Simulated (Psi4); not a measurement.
silver atom (Ag), doublet (core potentials on Ag).

Here is a job for Psi4.
```
memory 2 GB

molecule {
0 2
Ag    0.00000000    0.00000000    0.00000000
}

set {
  basis def2-tzvp
  reference uks
}

energy('b3lyp')
print_variables()
```

What is the computed number of basis functions (B3LYP/def2-TZVP (Psi4))?

40

What <S^2> does B3LYP/def2-TZVP give?

0.751

What is the computed total energy (B3LYP/def2-TZVP)?

-147.029016 Ha

These values belong to the state on which the SCF converged, which isn't shown to be the lowest.
